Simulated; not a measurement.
Harmonic frequencies (cm⁻¹) at PBE0-D4/def2-TZVP from the program: 26, 58, 87, 212, 224, 302, 395, 415, 509, 547, 602, 698, 781, 830, 881, 882, 1362, 1790, 1916, 1947, 2144, 2155, 2161, 2817.

Each molecule was computed in one conformer, which needn't be the lowest.

(1) Which molecule is it?
A. `C#CC(C)F`
B. `ClC1B[SiH2][SiH2]1`
C. `O=[CH][SnH2][GeH3]`
D. `[SnH3][GeH]1[CH2][O]1`

Results:

(1) C.

Wall-clock times of runs on species here: PBE0-D4/def2-TZVP vibrational analysis (4 runs), 2.5 to 3.8 min each. They ran on 2 to 4 threads of Arm Neoverse V1 or Arm Neoverse V2 (where recorded). Some shared hosts; development build.
